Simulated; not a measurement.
Results of a calculation; reference values are marked as such.
Ds0.1+, configuration 1s1.9 2s2 2p6 3s2 3p6 3d10 4s2 4p6 4d10 4f14 5s2 5p6 5d10 5f14 6s2 6p6 6d9 7s1 (fractional occupations, a model configuration). Code: a radial shooting solver on a logarithmic mesh with Libxc functionals. Model: Dirac Kohn-Sham, PBE, spin-unpolarised, spherical densities, finite nucleus; open shells fill j = l - 1/2 first; Fermi nuclear charge, rms radius 6.05 fm (estimated from 0.836 A^(1/3) + 0.57 fm).

Normalised radial functions P(r) = r R(r) (large component), r in bohr:

r	5f5/2	7s1/2
0.001168	0.0000	0.0491
0.001596	0.0000	0.0553
0.00218	0.0000	0.0603
0.002979	0.0000	0.0628
0.00407	0.0000	0.0607
0.00556	0.0001	0.0515
0.007595	0.0003	0.0325
0.01038	0.0007	0.0025
0.01429	0.0021	-0.0371
0.01952	0.0059	-0.0738
0.02667	0.0160	-0.0888
0.03644	0.0411	-0.0587
0.04978	0.0981	0.0216
0.068	0.2118	0.1075
0.0929	0.3988	0.1062
0.1269	0.6213	-0.0284
0.1734	0.7332	-0.1630
0.2369	0.5128	-0.0741
0.3236	-0.1241	0.1760
0.4421	-0.8926	0.1815
0.604	-1.2863	-0.1591
0.8251	-1.1107	-0.3469
1.127	-0.6535	-0.0425
1.54	-0.2682	0.4573
2.104	-0.0750	0.7086
2.874	-0.0133	0.6123
3.927	-0.0013	0.3533
5.364	-0.0001	0.1372
7.329	0.0000	0.0326

5f5/2: eigenvalue -59.450 eV, 1 radial node at r = 0.308 bohr, <r> = 0.743 bohr, 90 % of the charge inside 1.13 bohr. 7s1/2: eigenvalue -8.782 eV, 6 radial nodes at r = 0.0106, 0.0463, 0.121, 0.260, 0.531, 1.16 bohr, <r> = 2.64 bohr, 90 % of the charge inside 3.89 bohr.

Cost: the run behind this took 0.23 s of wall time on one thread (processor not recorded).
